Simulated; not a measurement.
Reactions of C3H5F (`CC=CF`).

Calculated with an electronic-structure code (gas phase, PBE0-D4/def2-TZVP geometries, no zero-point term in ΔE). CCSD(T)/CBS adds triple-zeta CCSD(T) − MP2 to the extrapolated MP2 energy (def2 sets, frozen cores). This one scheme is used for every species. Double bonds are as drawn, so ΔE can hold a change between cis and trans. DFT in def2-TZVPP. For Ge outer-core shells are correlated without core-valence functions, which leaves a few kJ/mol of doubt a bond. Scalar relativity is left out up to krypton. One conformer a species, not always the lowest.

```tsv
reaction	ωB97M-V (kJ/mol)	ωB97X-V (kJ/mol)	HF/CBS(def2) (kJ/mol)	CCSD(T)/CBS(def2) (kJ/mol)
`C/C=C\F` + `NBO` → `CNBO` + `C=CF`	45	43	42	45
`C/C=C\F` + `[AlH3]` → `C/C=[CH]/[AlH2]` + H–F	-80	-74	-70	-94
`C/C=C\F` + H₂S → `C/C=C/S` + H–F	-22	-20	-8	-36
`C/C=C\F` + CH₃OH → `CO/C=C/F` + CH₄	26	24	33	32
`C/C=C\F` + `[F][AlH][NH][SiH3]` → `C[N]([SiH3])[AlH][F]` + `C=CF`	57	56	62	58
`C/C=C\F` + `[F][GeH3]` → `F/C=[CH]\[GeH2][F]` + CH₄	-39	-37	-31	-41
```

Largest T1 diagnostic: 0.012, for `CO/C=C/F`.

Wall times of runs on species here: PBE0-D4/def2-TZVP vibrational analysis (12 runs), 1.2 s to 2.5 min each. They ran on 2 threads of various AMD EPYC and Arm Neoverse processors (where recorded). Some shared hosts; development build.
